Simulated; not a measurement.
PBE against PBE0 for Al(Et)2, multiplicity 2. Each level is taken at its own relaxed geometries (where no basis is named, def2-TZVP; DFT functionals carry a dispersion term only where D3 is named).

The structure compared is the lowest at PBE0 among those that both levels reach and that pass the checks made (modes over 15 cm⁻¹, clear bonding, no singlet with degenerate open orbitals and, where defined, T1 under 0.022 for singlets or 0.03 for open shells and <S²> within 0.1 of the pure value). Its geometry at PBE0:

```xyz
15

Al     0.7947     0.9278     0.3859
C      1.6250    -0.7339     1.0870
C      1.0438    -2.0424     0.5511
H      1.5190    -0.6886     2.1805
H      2.7065    -0.6887     0.9133
H      1.1781    -2.1331    -0.5305
H     -0.0296    -2.1197     0.7440
H      1.5167    -2.9193     1.0059
C     -0.9614     0.7885    -0.5246
C     -1.6085     2.0600    -1.0628
H     -1.6285     0.2916     0.1953
H     -0.8243     0.0534    -1.3309
H     -0.9743     2.5504    -1.8063
H     -1.7827     2.7905    -0.2682
H     -2.5741     1.8637    -1.5398
```
Charge 0, spin multiplicity 2.

```csv
quantity,PBE,PBE0,PBE − PBE0
"C[CH2][Al][CH2]C (C2) above C[CH2][Al][CH2]C (C1) [another conformation, C–Al–C–C torsions 48/49° against 16/180°] (kcal/mol)",0.5,0.5,0.0
mean C–Al bond (Å),2.001,1.984,+0.016
mean C–C bond (Å),1.535,1.527,+0.008
mean C–H bond (Å),1.103,1.096,+0.007
highest mode (cm⁻¹),3025,3108,-83
harmonic zero-point energy (kcal/mol),77.82,80.22,-2.40
```

Energy differences are electronic, without zero-point terms. The ab initio and DFT runs are unrestricted. Only some starts were tried; other isomers or loose complexes may lie lower. Modes are matched by rank, not by symmetry. 

PBE0 is itself an approximate functional, so these are differences between two approximations. Differences are taken before rounding.
Like structures have the same bonds, angles within 12° and torsions within 30°; open shells and d-metal species must also agree within 0.045 Å and 12 % in the top mode, and such a diatomic may not be both longer by over 0.015 Å and stiffer by over 3 % at one level, to screen out the grossest mismatches of electronic state.
Bonds are judged by distance (1.2 times the sum of covalent radii, 1.32 for bridging hydrogen, 1.5 where pieces are held stiffly; atoms across a flat four-ring of two O, N, S or halogen bridges, and doubly bridged s-block atoms, are not joined).
